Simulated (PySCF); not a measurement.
This PySCF input asks for the NMR shieldings of `B(C#CCCC(Cl)(Cl)Cl)Br`, C5H5BBrCl3; the geometry comes from GFN2-xTB.

```python
import basis_set_exchange as bse
import numpy as np
from pyscf import gto, dft
from pyscf.prop import nmr

atoms = """
Cl   -3.027870    0.562232    1.570687
C    -2.548092    0.427806   -0.138534
Cl   -3.312130    1.768244   -1.033931
Cl   -3.189298   -1.103208   -0.781664
C    -1.040493    0.496784   -0.290885
C    -0.324837   -0.632026    0.462518
C     1.105244   -0.531133    0.303345
C     2.305084   -0.447836    0.171531
B     3.779941   -0.303131   -0.017889
Br    4.427255    1.078298   -1.102777
H    -0.801319    0.440907   -1.355144
H    -0.703529    1.464729    0.086613
H    -0.567072   -0.583925    1.527649
H    -0.654849   -1.603129    0.083533
H     4.547551   -1.026621    0.493036
"""
names = dict.fromkeys(["Cl", "C", "B", "Br", "H"], "pcSseg-1")
basis = {el: gto.basis.parse(bse.get_basis(n, elements=[el], fmt="nwchem")) for el, n in names.items()}
mol = gto.M(atom=atoms, basis=basis, charge=0, verbose=0)
mf = dft.RKS(mol, xc="PBE0")
mf.grids.level = 2
mf.grids.alignment = dft.numint.BLKSIZE   # the property module wants whole blocks of grid points
mf.conv_tol = 1e-9
mf.kernel()

calc = nmr.RKS(mf)   # GIAO
C = mf.mo_coeff
Co = C[:, mf.mo_occ > 0]
resp = mf.gen_response(singlet=True, hermi=2)
def vind(x):   # induced exchange potential for any number of trial vectors
    d = np.einsum("pi,xij,qj->xpq", C, 2 * x.reshape(-1, C.shape[1], Co.shape[1]), Co, optimize=True)
    return np.einsum("xpq,pi,qj->xij", resp(d - d.transpose(0, 2, 1)), C, Co, optimize=True).ravel()
mo1, _ = nmr.rhf.solve_mo1(calc, with_cphf=vind)
sigma = calc.kernel(mo1)
for i, s in enumerate(sigma):   # ppm
    print("%2d %-2s %9.2f" % (i, mol.atom_pure_symbol(i), np.trace(s) / 3))
```

Q: Give the expected output.

A: 
```
 0 Cl    494.41
 1 C      63.26
 2 Cl    445.38
 3 Cl    494.84
 4 C     129.62
 5 C     164.77
 6 C      45.45
 7 C      86.55
 8 B      41.76
 9 Br   1985.24
10 H      28.87
11 H      28.88
12 H      28.50
13 H      28.51
14 H      25.11
```

These numbers come from an equivalent density-fitted implementation of the same equations, which agrees with the script to about 0.01 ppm for H and up to a few tenths of a ppm for heavy atoms, so last digits may differ.

Relativistic effects, spin–orbit coupling among them, are left out; they matter for Br and for the light atoms bonded to it.

Size and cost of the density-fitted run: 240 basis functions, 68 s wall time on 1 thread of an Arm Neoverse V1, shared host; peak memory 1.1 GiB.
